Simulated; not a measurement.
Relaxation of C2H6OSSi (11 atoms, charge 0, multiplicity 1), to a largest force component of 0.02 eV/Å in at most 50 steps.

The calculation used an electronic-structure code, RKS PBE0/def2-SVP.

```xyz
11
Properties=species:S:1:pos:R:3:forces:R:3
C -1.319 0.637 1.132 -2.01 2.69 -0.01
Si 0.146 0.542 0.122 -0.30 1.62 -0.98
O 0.960 -0.853 0.350 2.77 -2.59 1.24
C 0.488 -0.934 -0.935 -2.99 0.46 0.89
S 1.524 -0.847 -2.264 2.45 3.49 -1.83
H -1.143 0.746 2.189 0.36 -0.08 0.87
H -2.007 -0.171 0.972 -0.41 -0.84 -0.23
H -1.896 1.601 0.861 0.65 -1.19 0.26
H 1.111 1.698 0.144 -0.35 -0.08 -0.01
H 0.693 -0.986 -3.357 -0.92 -1.76 -0.81
H 2.643 -0.887 -1.503 0.75 -1.71 0.62
```

Question: Where does it end, and by what steps?

Answer: It did not converge within its limit. After 49 steps the energy has fallen by 5.456 eV; H11 moved furthest, 1.60 Å. Parted: Si2–O3 (1.63 → 3.00 Å), C4–S5 (1.69 → 3.51 Å).

```json
{"step": "0", "energy less start (eV)": "0.0000", "largest force component (eV/Å)": "3.489", "accepted": "yes"}
{"step": "2", "energy less start (eV)": "-2.1943", "largest force component (eV/Å)": "1.617", "accepted": "yes"}
{"step": "4", "energy less start (eV)": "-3.1578", "largest force component (eV/Å)": "1.797", "accepted": "yes"}
{"step": "6", "energy less start (eV)": "-3.6588", "largest force component (eV/Å)": "1.889", "accepted": "yes"}
{"step": "8", "energy less start (eV)": "-3.9649", "largest force component (eV/Å)": "1.021", "accepted": "yes"}
{"step": "10", "energy less start (eV)": "-4.0893", "largest force component (eV/Å)": "0.366", "accepted": "yes"}
{"step": "12", "energy less start (eV)": "-4.1216", "largest force component (eV/Å)": "0.194", "accepted": "yes"}
{"step": "14", "energy less start (eV)": "-4.1401", "largest force component (eV/Å)": "0.253", "accepted": "yes"}
{"step": "16", "energy less start (eV)": "-4.1326", "largest force component (eV/Å)": "1.014", "accepted": "no"}
{"step": "18", "energy less start (eV)": "-4.1802", "largest force component (eV/Å)": "0.563", "accepted": "yes"}
{"step": "20", "energy less start (eV)": "-4.2044", "largest force component (eV/Å)": "0.722", "accepted": "yes"}
{"step": "22", "energy less start (eV)": "-4.2187", "largest force component (eV/Å)": "0.225", "accepted": "yes"}
{"step": "24", "energy less start (eV)": "-4.2316", "largest force component (eV/Å)": "0.495", "accepted": "yes"}
{"step": "26", "energy less start (eV)": "-4.2304", "largest force component (eV/Å)": "1.206", "accepted": "no"}
{"step": "28", "energy less start (eV)": "-4.2509", "largest force component (eV/Å)": "0.882", "accepted": "yes"}
{"step": "30", "energy less start (eV)": "-4.2656", "largest force component (eV/Å)": "0.751", "accepted": "yes"}
{"step": "32", "energy less start (eV)": "-4.3466", "largest force component (eV/Å)": "2.033", "accepted": "yes"}
{"step": "34", "energy less start (eV)": "-4.7559", "largest force component (eV/Å)": "3.636", "accepted": "yes"}
{"step": "36", "energy less start (eV)": "-5.1408", "largest force component (eV/Å)": "3.599", "accepted": "yes"}
{"step": "38", "energy less start (eV)": "-5.3802", "largest force component (eV/Å)": "0.360", "accepted": "yes"}
{"step": "40", "energy less start (eV)": "-5.4208", "largest force component (eV/Å)": "0.263", "accepted": "yes"}
{"step": "42", "energy less start (eV)": "-5.4314", "largest force component (eV/Å)": "0.416", "accepted": "yes"}
{"step": "44", "energy less start (eV)": "-5.4458", "largest force component (eV/Å)": "0.175", "accepted": "yes"}
{"step": "46", "energy less start (eV)": "-5.4527", "largest force component (eV/Å)": "0.123", "accepted": "yes"}
{"step": "48", "energy less start (eV)": "-5.4553", "largest force component (eV/Å)": "0.086", "accepted": "yes"}
{"step": "49", "energy less start (eV)": "-5.4557", "largest force component (eV/Å)": "0.185", "accepted": "yes"}
```

```xyz
11
Properties=species:S:1:pos:R:3
C -1.563 0.818 1.153
Si -0.403 0.492 -0.342
O 1.087 -1.945 0.562
C 0.601 -0.934 0.347
S 2.587 -0.402 -2.495
H -1.049 1.061 2.093
H -2.242 -0.032 1.318
H -2.193 1.680 0.877
H 0.750 1.456 -0.172
H 1.329 0.027 -2.775
H 2.293 -1.676 -2.856
```

Run time: 99 s on 2 threads of AMD EPYC 9R14 (Zen 4) (shared host), peak memory 0.25 GiB.
